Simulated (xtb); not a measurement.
xtb input (GFN2-xTB):

```bash
xtb mol.xyz --gfn 2 --ohess tight --chrg 0 --uhf 1
```
mol.xyz:
```
8

N      1.33531895    -0.62502854     0.06589271
B      0.05833719     0.03134547    -0.00765413
N     -1.16767668    -0.73861461     0.17165986
O     -0.07418724     1.33551402    -0.29070976
H      1.58290986    -1.12537404     0.90268035
H     -2.09829493    -0.29253787    -0.09572645
H     -1.22740296    -1.73065833     0.36751918
H      0.83237941     1.74700489    -0.46155139
```

End of the output:

```
optimized geometry written to: xtbopt.xyz

           -------------------------------------------------
          | TOTAL ENERGY              -13.161981137562 Eh   |
          | TOTAL ENTHALPY            -13.100173497801 Eh   |
          | TOTAL FREE ENERGY         -13.134286357474 Eh   |
          | GRADIENT NORM               0.000428030880 Eh/α |
          | HOMO-LUMO GAP               7.653070045439 eV   |
           -------------------------------------------------

------------------------------------------------------------------------
------------------------------------------------------------------------
 total:
 SCF:
 ANC optimizer:
 analytical hessian:
```
